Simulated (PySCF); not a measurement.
The aim was a calculation of F$_{2}$Sn, charge -1, doublet, at a GFN2-xTB geometry (such geometries of metal compounds can be far from the true shape) (a state made from the parent by changing its charge; the spin is typed, not shown lowest) (core potentials on Sn) with PySCF with HF/def2-SV(P).

PySCF was given this input:
```python
from pyscf import gto, scf

mol = gto.Mole()
mol.atom = '''
Sn
F  1 2.262980
F  1 2.262980 2 112.995247
'''
mol.basis = 'def2-sv(p)'
mol.ecp = {'Sn': 'def2-sv(p)'}
mol.charge = -1
mol.spin = 1
mol.verbose = 4
mol.build()

mf = scf.UHF(mol)
mf.max_cycles = 200
mf.conv_tol = 1e-2
mf.kernel()
```

Output, abridged:

```
PySCF version 2.14.0

[INPUT] verbose = 4
[INPUT] num. atoms = 3
[INPUT] num. electrons = 41
[INPUT] charge = -1
[INPUT] spin (= nelec alpha-beta = 2S) = 1
[INPUT] symmetry False subgroup None
[INPUT] Mole.unit = angstrom
[INPUT] Symbol           X                Y                Z      unit          X                Y                Z       unit  Magmom
[INPUT]  1 Sn     0.000000000000   0.000000000000   0.000000000000 AA    0.000000000000   0.000000000000   0.000000000000 Bohr   0.0
[INPUT]  2 F      2.262980000000   0.000000000000   0.000000000000 AA    4.276412425368   0.000000000000   0.000000000000 Bohr   0.0
[INPUT]  3 F     -0.884043922827   0.000000000000   2.083157416739 AA   -1.670600896229   0.000000000000   3.936596991992 Bohr   0.0

nuclear repulsion = 103.958432774974
number of shells = 22
number of NR pGTOs = 109
number of NR cGTOs = 54
basis = def2-sv(p)
ecp = {'Sn': 'def2-sv(p)'}

******** <class 'pyscf.scf.uhf.UHF'> ********
method = UHF
initial guess = minao
damping factor = 0
level_shift factor = 0
DIIS = <class 'pyscf.scf.diis.CDIIS'>
diis_start_cycle = 1
diis_space = 8
diis_damp = 0
SCF conv_tol = 0.01
SCF conv_tol_grad = None
SCF max_cycles = 50
direct_scf = True
direct_scf_tol = 1e-13
number electrons alpha = 21  beta = 20
<class 'pyscf.scf.uhf.UHF'> does not have attributes  max_cycles
Set gradient conv threshold to 0.1
init E= -388.172863496868

cycle= 1 E= -411.694130984736  delta_E= -23.5  |g|= 1.02  |ddm|= 4.26
cycle= 2 E= -412.085930366336  delta_E= -0.392  |g|= 0.349  |ddm|= 2.17
cycle= 3 E= -412.115397871708  delta_E= -0.0295  |g|= 0.0699  |ddm|= 0.222
cycle= 4 E= -412.117357999155  delta_E= -0.00196  |g|= 0.0255  |ddm|= 0.0767
Extra cycle  E= -412.117679604928  delta_E= -0.000322  |g|= 0.0165  |ddm|= 0.0448
converged SCF energy = -412.117679604928  <S^2> = 0.76361631  2S+1 = 2.0135703
```

**Question.** Why isn't this the intended calculation, and what should change?

**Answer.** mf.max_cycles is no attribute (max_cycle is), and conv_tol is loose. The run ends without an error, but with the wrong result: -412.11768 Eh against -412.11786 Eh for the correct input (0.111 kcal/mol). Signs: <S^2> 0.76 in place of 0.77. Mend: drop both lines.
```diff
 mf = scf.UHF(mol)
-mf.max_cycles = 200
-mf.conv_tol = 1e-2
 mf.kernel()
```
